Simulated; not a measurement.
System: C2H2N3, charge 0, doublet. C2H2N3 (SMILES C1N=C[N]N=1, doublet).
B3LYP-D3(BJ)/def2-TZVP minimum from the program:
```
N
C 1 1.3283
C 1 1.3283 2 101.83
H 3 1.0796 1 125.12 2 -180.00
H 2 1.0796 1 125.12 3 180.00
N 3 1.4205 4 121.83 1 -180.00
N 6 1.2774 3 106.03 4 180.00
```
Charge 0, spin multiplicity 2.

Atomisation energy term by term, kcal/mol (programs: the program). UHF or UKS for unpaired electrons; spin-orbit terms are left out. Correlated methods leave the cores frozen. Rows without X2C or -DK are non-relativistic. CBS(X,Y): correlation extrapolated as X^-3, Hartree-Fock from the larger set. A bracket is a step between two methods taken in the basis named. '+ core + X2C': CCSD(T) terms for core correlation (cc-pwCVTZ) and scalar relativity (cc-pVTZ-DK). For partners of very few electrons the exact lower level stands in for a higher one. The UHF reference of C2H2N3 (C1=NC=N[N]1, doublet) is spin-contaminated (<S^2> up to 0.12 over the pure value in the sets run). The determinant of C2H2N3 (C1=NC=N[N]1, doublet) is a saddle point of the SCF energy; a lower one exists, which strains HF and MP2.

```tsv
term	basis	kcal/mol
Hartree-Fock	cc-pVQZ	416.25
CCSD correlation	CBS(cc-pVTZ,cc-pVQZ)	257.48
(T)	CBS(cc-pVTZ,cc-pVQZ)	24.98
CCSDT(Q) - CCSD(T)	cc-pVDZ	1.71
core correlation	cc-pwCVTZ	3.49
scalar relativity	X2C, cc-pVTZ-DK	-0.80
sum: De		703.1
```
